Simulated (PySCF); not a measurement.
Species: CH₅GeNOSi.
Geometry (PBE0-D3(BJ)/def2-SVP, Å), atoms numbered from 1 in this order:
```xyz
10
CH5GeNOSi angstrom
N      1.5815    2.3181   -0.3942
C      1.4234    1.1712   -0.4565
Ge     1.1051   -0.7342   -0.5389
O     -0.6075   -0.9747   -0.2192
Si    -1.8597   -0.0943    0.4466
H      1.4126   -1.2121   -1.9571
H      1.9400   -1.3939    0.5605
H     -2.1377    1.1213   -0.3740
H     -1.5188    0.3257    1.8397
H     -3.0561   -0.9806    0.4668
```

Computed at PBE0/pcSseg-1 (PySCF, non-relativistic), with Q(14N) = 0.02044 b, Q(73Ge) = −0.196 b, Q(17O) = −0.0256 b: N1, 14N (I = 1): χzz = -5.440 MHz, η = 0.057; Ge3, 73Ge (I = 9/2): χzz = 68.62 MHz, η = 0.934; O4, 17O (I = 5/2): χzz = -7.920 MHz, η = 0.390.

Find the zero-field quadrupole resonance frequencies of 14N at N1.

From ν± = (3/4)|χ|(1 ± η/3) and ν0 = |χ|η/2: ν+ 4.158 MHz, ν− 4.002 MHz, ν0 0.155 MHz (cyano nitrogen).

Where would the pure quadrupole (NQR) lines of 73Ge at Ge3 fall for the rigid, isolated species?

From the eigenvalues of H = χ/[4I(2I − 1)] × [3Iz² − I(I + 1) + η(Ix² − Iy²)], steps between neighbouring levels, labelled as for η = 0: ±1/2↔±3/2 9.959 MHz, ±3/2↔±5/2 6.783 MHz, ±5/2↔±7/2 7.246 MHz, ±7/2↔±9/2 10.58 MHz (germanium bonded to C, O and 2 H).

Find the zero-field quadrupole resonance frequencies of 17O at O4.

From the eigenvalues of H = χ/[4I(2I − 1)] × [3Iz² − I(I + 1) + η(Ix² − Iy²)], steps between neighbouring levels, labelled as for η = 0: ±1/2↔±3/2 1.370 MHz, ±3/2↔±5/2 2.310 MHz (oxygen bonded to Ge and Si).

In a crystal, neighbours and librations shift these lines. The calculation is non-relativistic, for germanium too. These gradients aren't converged with respect to the basis.

The run behind these numbers computed NMR shieldings as well. Time: 20 s. Hardware: x86-64 server, one thread, no GPU, shared host.

One conformer stands for the species.
